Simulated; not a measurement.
Question: These are the eigenvalues of the occupied orbitals of an atom or ion with whole-number occupations (hartree). All-electron calculation, scalar-relativistic Kohn-Sham, PBEsol, spin-polarised, spherical densities, finite nucleus; Fermi nuclear charge, rms radius of each element as measured or else 0.836 A^(1/3) + 0.57 fm. Program: a radial shooting solver on a logarithmic mesh with Libxc functionals.

1s down: -4978.551
1s up: -4978.551
2s up: -955.1000
2s down: -955.0990
2p up: -775.2170
2p down: -775.2160
3s up: -246.7784
3s down: -246.7539
3p up: -197.5632
3p down: -197.5373
3d up: -158.8484
3d down: -158.8278
4s up: -65.91329
4s down: -65.89685
4p up: -49.87190
4p down: -49.85764
4d up: -35.13852
4d down: -35.12262
4f up: -20.04879
4f down: -20.02461
5s up: -15.88417
5s down: -15.80851
5p up: -10.77563
5p down: -10.67990
5d up: -5.78830
5d down: -5.67695
6s up: -3.15315
6s down: -3.05458
6p up: -1.92308
6p down: -1.85223
5f up: -1.25475
5f down: -1.14681

Which element is it, and in what charge state? The configuration may be excited. Open shells, if any, are filled with parallel spins first.

Answer: Z = 98, californium, charge +3: Cf3+ in [Rn] 5f9. The list shows which subshells hold electrons but not how many an open one holds; the 1s level, -4978.6 hartree, gives Z - s = 99.8 by -(Z - s)^2/2, which with screening and relativity narrows Z to a few neighbours, and the depths of the outer levels then fix element, charge and occupations together.

The run behind this took 0.47 s of wall time on one thread (processor not recorded).
